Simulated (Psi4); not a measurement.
gold atom (Au), doublet (core potentials on Au); HF/def2-SVP (Psi4).

This input is right and runs as meant.

Here is a job for Psi4.
```
memory 2 GB

molecule {
0 2
  Au    0.00000000    0.00000000    0.00000000
}

set basis def2-svp
set reference uhf

energy('scf')
print_variables()
```

It converges to -134.78515 Eh.

Edit:
```diff
-memory 2 GB
+memory 2 MB
```

Task: What does the program do after this edit?

Result: The memory is far too small. The program stops before any SCF cycle: `psi4.driver.p4util.exceptions.ValidationError: set_memory(): Requested 1.91 MiB (2.0 MB); minimum 250 MiB (263 MB). Please, sir, I want some more.`.

Edit:
```diff
 set reference uhf
+set maxiter 2
```

Task: What does the program do after this edit?

Result: maxiter is too small. The run doesn't converge: `Could not converge SCF iterations in 2 iterations.`.

Edit:
```diff
 0 2
+Au    0.00000000    0.00000000    0.00000000
```

Task: What happens when this is run?

Result: The line of atom 1 was pasted twice. The program stops before any SCF cycle: `qcelemental.exceptions.ValidationError: Following atoms are too close: [(0, np.int64(1), np.float64(0.0))]`.
